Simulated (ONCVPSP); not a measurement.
How hard is this Cd ONCV potential?

cadmium (Cd), optimised norm-conserving Vanderbilt (ONCV), made with ONCVPSP 4.0.1 (PBEsol, scalar-relativistic). Core [Kr] 4d10, reference 5s1 (charge +1). Waves: 5s: rc 2.10 bohr, ncon 5, nbas 8, qcut 3.1 1/bohr, 2 projectors, debl 1.2 Ha; p scattering state at 0.31 Ha: rc 2.10 bohr, ncon 4, nbas 8, qcut 4.2 1/bohr, 1 projector. Local part: polynomial inside 2.10 bohr (lpopt 3, dvloc0 0 Ha). Core correction: none.

In the p channel the program set the typed energies aside and used 0.050 Ha.

For each optimised wave give the share of its norm inside rc, the residual kinetic energy above qcut (Ha) and the cutoffs (Ha) for errors of 10, 1, 0.1 and 0.01 mHa per electron.

```
         wave  norm inside rc  residual KE  10 mHa  1 mHa  0.1 mHa  0.01 mHa
           5s           0.304      1.3e-03     3.2    5.9     32.6      39.0
s projector 2           0.202      1.3e-02     4.9    6.4      7.8      30.1
p projector 1           0.075      8.0e-05     1.1    4.2      7.0      43.2
```

The occupied waves need 5.9 Ha and 33 Ha for 1 and 0.1 mHa. Note: ghosts flagged at negative energy: s at -142.5 eV; no localised positive-energy state flagged. A true bound ghost makes a file unfit for plane-wave use. 1 of 4 tests not solved or not reliable.

The ONCVPSP run behind this took 2.1 s of wall time on one thread (processor not recorded).
